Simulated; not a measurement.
All-electron atom: Sb+ in [Kr] 4d10 5s2 5p2 (the NIST ground configuration). Method: Dirac Kohn-Sham, PBE, spin-unpolarised, spherical densities, finite nucleus; open shells are shared between the two j in proportion to 2j + 1; Fermi nuclear charge, rms radius 4.6802 fm; computed with a radial shooting solver on a logarithmic mesh with Libxc functionals.

Normalised radial functions P(r) = r R(r) (large component), r in bohr:

```
   r/bohr * 4p3/2, o 5p1/2, + 6s1/2 (the largest magnitude, 1.24, reaches the edge; | marks zero, & curves that meet)
 0.001343                             &
 0.001564                             &
 0.001835                             &
 0.002137                             &
 0.002507                             &
 0.002919                             &
 0.003425                             &
 0.003988                             &+
 0.004642                             &+
 0.005448                             &+
 0.006342                             o&
 0.007442                             o&
 0.008664                             o&
  0.01017                             o&
  0.01184                             |&*
  0.01389                             |&*
  0.01617                             |& *
  0.01882                             |& *
  0.02209                             |&  *
  0.02572                             |+o  *
  0.03018                             + o   *
  0.03513                             + o    *
  0.04123                             +  o    *
    0.048                            +|  o     *
  0.05633                            +|  o      *
  0.06557                            +|  o      *
  0.07634                            +|  o     *
  0.08958                            +| o     *
   0.1043                            +|o   *
   0.1224                            +o*
   0.1425                          * o+
   0.1672                     *    o  |+
   0.1946                 *       o   | +
   0.2284              *          o   | +
   0.2659              *          o   | +
   0.3096                  *       o  |+
   0.3633                        *    &
   0.4229                            +| o*
   0.4963                           + |    o       *
   0.5778                          +  |      o             *
    0.678                          +  |      o                  *
   0.7893                           + |    o                     *
   0.9263                             + o                      *
    1.078                           o | +                 *
    1.255                       o     |   +          *
    1.473                   o         |    +   *
    1.715                o            |    *+
    2.013              o              |  *+
    2.343              o              |*+
     2.75               o            +*
    3.201                  o     +    *
    3.756                     &       *
    4.373                   +   o     *
    5.091                  +      o   *
    5.974                   +       o *
    6.955                     +      o*
    8.161                       +     &
    9.501                          +  &
    11.15                           + &
    12.98                            +&
    15.23                             &
    17.73                             &
```

4p3/2: eigenvalue -107.60 eV, 2 radial nodes at r = 0.128, 0.399 bohr, <r> = 0.862 bohr, 90 % of the charge inside 1.26 bohr. 5p1/2: eigenvalue -12.500 eV, 3 radial nodes at r = 0.122, 0.374, 1.01 bohr, <r> = 2.60 bohr, 90 % of the charge inside 3.88 bohr. 6s1/2 (empty): eigenvalue -4.651 eV, 5 radial nodes at r = 0.0354, 0.141, 0.377, 0.928, 2.58 bohr, <r> = 5.59 bohr, 90 % of the charge inside 8.03 bohr.

The calculation behind this took 0.35 s of wall time on one thread of Intel Xeon Platinum 8259CL. The host was shared with other jobs, which can slow a run.
